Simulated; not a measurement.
Excited configurations of Am II: one electron is placed in a higher orbital outside [Rn] 5f7. The ground configuration is [Rn] 5f7 7s1. Calculated with a radial shooting solver on a logarithmic mesh with Libxc functionals: scalar-relativistic Kohn-Sham, LDA (Slater exchange, Perdew-Wang correlation), spin-unpolarised, spherical densities, point nucleus. Excitation = E - E(ground); binding = E(ion) - E, where the ion is the core of charge +2; n* = 2/sqrt(2 binding) in atomic units, and the quantum defect is n - n*.

outer orbital,excitation (eV),binding (eV),n*,quantum defect,eigenvalue (eV),<r> (bohr)
6d,2.408,9.725,2.366,3.634,-6.316,3.134
6f,8.638,3.494,3.946,2.054,-2.487,8.745
7p,4.150,7.983,2.611,4.389,-6.036,4.944
7d,7.576,4.557,3.456,3.544,-3.436,7.898
7f,9.786,2.346,4.816,2.184,-1.789,15.01

The Delta-SCF ionisation energy is 12.133 eV (NIST Atomic Spectra Database: 11.7 eV, semi-empirical). Self-interaction in the functional shifts the binding energies and quantum defects, so they are the method's values and not measured ones. Spin polarisation and multiplet splitting are left out, so open shells lie too high by an amount that depends on their filling. Spin-orbit splitting is averaged out at the scalar-relativistic level.

Beside tabulated values, note that spin-unpolarised runs miss the spin-polarisation part of the exchange energy of open shells, and scalar-relativistic runs lack spin-orbit coupling.

Run times: 7 timed runs behind this took 0.17 to 0.19 s of wall time each (median 0.17 s), on one thread (processor not recorded).
